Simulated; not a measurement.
Results of a calculation; reference values are marked as such.
Neutral flerovium, 114 electrons, occupied as [Rn] 5f14 6d10 7s2 7p2 (a chosen configuration; the ground configuration is not known).

Code: a radial shooting solver on a logarithmic mesh with Libxc functionals. Model: Dirac Kohn-Sham, SOGGA, spin-unpolarised, spherical densities, finite nucleus; open shells fill j = l - 1/2 first; Fermi nuclear charge, rms radius 6.1 fm (estimated from 0.836 A^(1/3) + 0.57 fm).

Energy parts (eV):
| part | energy |
|---|---|
| total | -1353332.52 |
| kinetic | 1972452.72 |
| electron-nucleus | -3785831.02 |
| Hartree | 479566.94 |
| exchange-correlation | -19521.16 |

Orbitals (lengths in bohr, moments of r in powers of bohr; r(max) is where P^2 peaks):
orbital  occ.  eigenvalue (eV)    r(max)       <r^4>       <r>
1s1/2       2        -200855.3  0.005023   5.572e-08  0.009490
2s1/2       2        -41168.97   0.03343   6.580e-06   0.03887
2p1/2       2        -40221.27   0.02144   3.362e-06   0.02993
2p3/2       4        -28214.44   0.03385  0.00001081   0.04369
3s1/2       2        -11074.24   0.09664   0.0002386    0.1034
3p1/2       2        -10587.19   0.08754   0.0001902   0.09525
3p3/2       4        -7675.694    0.1115   0.0004404    0.1198
3d3/2       4        -6889.480   0.08411   0.0002636    0.1020
3d5/2       6        -6403.723   0.08990   0.0003247    0.1086
4s1/2       2        -3189.063    0.2143    0.004473    0.2219
4p1/2       2        -2945.391    0.2081    0.004265    0.2170
4p3/2       4        -2111.087    0.2518    0.008748    0.2616
4d3/2       4        -1727.272    0.2378    0.008222    0.2527
4d5/2       6        -1595.265    0.2488    0.009735    0.2644
4f5/2       6        -1092.119    0.2028    0.007844    0.2434
4f7/2       8        -1053.052    0.2074    0.008483    0.2488
5s1/2       2        -840.3896    0.4259     0.06395    0.4378
5p1/2       2        -729.5944    0.4286     0.06899    0.4436
5p3/2       4        -487.4314    0.5101      0.1399    0.5303
5d3/2       4        -324.8737    0.5255      0.1819    0.5584
5d5/2       6        -291.0374    0.5480      0.2171    0.5838
5f5/2       6         -98.2275    0.5841      0.4353    0.6668
5f7/2       8         -90.8538    0.5962      0.4800    0.6826
6s1/2       2        -157.9160    0.8380       1.067    0.8861
6p1/2       2        -116.8180    0.8755       1.389    0.9398
6p3/2       4         -64.2088     1.067       3.379     1.167
6d3/2       4         -16.9807     1.258       11.12     1.497
6d5/2       6         -12.7117     1.335       15.87     1.618
7s1/2       2         -13.1332     1.907       47.33     2.211
7p1/2       2          -4.8455     2.248       147.4     2.806
7p3/2       0          -1.2704     3.243        1093     4.423

The highest occupied level is 7p1/2 at -4.845 eV. Summed over all electrons, <r^2> = 83.49 bohr^2, which gives a Langevin (diamagnetic) susceptibility term of -66.1 x 10^-6 cm^3/mol. The density falls to 0.001 e/bohr^3 at r = 4.44 bohr. The electron density at the nucleus is 4.189e+07 e/bohr^3.

Run time: the run behind this took 0.17 s of wall time on one thread (processor not recorded).
